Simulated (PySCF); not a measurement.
Isomers of C6H7NOSi.

All values: PBE0/pcSseg-1 (PySCF) at GFN2-xTB geometries, gas phase, one conformer each.

(1) Rank by dipole moment, lowest first.
A. `[CH3:1][NH:2][SiH2:3][C:4]#[C:5][C:6]#[C:7][CH:8]=[O:9]` with C1–N2–Si3–C4 175°
B. `[N:1]#[C:2]/[CH:3]=[C:4]1\[CH2:5][CH:6]=[CH:7][SiH2:8][O:9]1` with C3–C4–C5–C6 133°, C4–C5–C6–C7 42°, C6–C7–Si8–O9 -25°, C7–Si8–O9–C4 20°
C. `[CH:1]#[C:2][C:3]#[C:4][SiH2:5][N:6]([CH3:7])[CH:8]=[O:9]` with C4–Si5–N6–C7 0°, Si5–N6–C8–O9 0°
D. `[CH3:1][C:2]#[C:3][C@@:4]([SiH3:5])([C:6]#[N:7])[CH:8]=[O:9]` with C3–C4–C8–O9 -169°

(2) Rank by the lowest Hirshfeld charge on any atom, highest value first.
A. `[CH3:1][C:2]#[C:3][C@@:4]([SiH3:5])([C:6]#[N:7])[CH:8]=[O:9]` with C3–C4–C8–O9 -169°
B. `[CH:1]#[C:2][C:3]#[C:4][SiH2:5][N:6]([CH3:7])[CH:8]=[O:9]` with C4–Si5–N6–C7 0°, Si5–N6–C8–O9 0°
C. `[CH3:1][NH:2][SiH2:3][C:4]#[C:5][C:6]#[C:7][CH:8]=[O:9]` with C1–N2–Si3–C4 175°

(3) Rank by HOMO–LUMO gap, highest first.
A. `[CH:1]#[C:2][C:3]#[C:4][SiH2:5][N:6]([CH3:7])[CH:8]=[O:9]` with C4–Si5–N6–C7 0°, Si5–N6–C8–O9 0°
B. `[N:1]#[C:2]/[CH:3]=[C:4]1\[CH2:5][CH:6]=[CH:7][SiH2:8][O:9]1` with C3–C4–C5–C6 133°, C4–C5–C6–C7 42°, C6–C7–Si8–O9 -25°, C7–Si8–O9–C4 20°
C. `[CH3:1][NH:2][SiH2:3][C:4]#[C:5][C:6]#[C:7][CH:8]=[O:9]` with C1–N2–Si3–C4 175°

Results:

(1) C (3.71 D), A (3.89 D), B (5.47 D), D (5.76 D).

(2) A (-0.213 e), C (-0.242 e), B (-0.262 e).

(3) A (6.30 eV), B (6.01 eV), C (4.40 eV).

All values together:

| SMILES | μ (D) | HOMO (eV) | LUMO (eV) | lowest IAO charge (e) | highest IAO charge (e) | lowest Hirshfeld charge (e) | highest Hirshfeld charge (e) |
| --- | --- | --- | --- | --- | --- | --- | --- |
| CC#C[C@@]([SiH3])(C#N)C=O | 5.76 | -7.73 | -1.52 | -0.439 (C) | +0.661 (Si) | -0.213 (N) | +0.351 (Si) |
| C#CC#C[SiH2]N(C)C=O | 3.71 | -7.66 | -1.36 | -0.489 (O) | +0.905 (Si) | -0.262 (O) | +0.388 (Si) |
| CN[SiH2]C#CC#CC=O | 3.89 | -7.11 | -2.72 | -0.675 (N) | +0.925 (Si) | -0.242 (N) | +0.393 (Si) |
| N#C/C=C1\CC=C[SiH2]O1 | 5.47 | -7.11 | -1.10 | -0.565 (O) | +1.002 (Si) | -0.242 (N) | +0.422 (Si) |

Conformers: `[CH3:1][C:2]#[C:3][C@@:4]([SiH3:5])([C:6]#[N:7])[CH:8]=[O:9]` with C3–C4–C8–O9 -169°; `[CH:1]#[C:2][C:3]#[C:4][SiH2:5][N:6]([CH3:7])[CH:8]=[O:9]` with C4–Si5–N6–C7 0°, Si5–N6–C8–O9 0°; `[CH3:1][NH:2][SiH2:3][C:4]#[C:5][C:6]#[C:7][CH:8]=[O:9]` with C1–N2–Si3–C4 175°; `[N:1]#[C:2]/[CH:3]=[C:4]1\[CH2:5][CH:6]=[CH:7][SiH2:8][O:9]1` with C3–C4–C5–C6 133°, C4–C5–C6–C7 42°, C6–C7–Si8–O9 -25°, C7–Si8–O9–C4 20°.

Timing: 4 timed runs behind this (PBE0/pcSseg-1 NMR shielding; inputs of 16 atoms) took 50 to 76 s of wall time each, on one thread of various AMD EPYC and Arm Neoverse processors. The hosts were shared, so the times are rough.
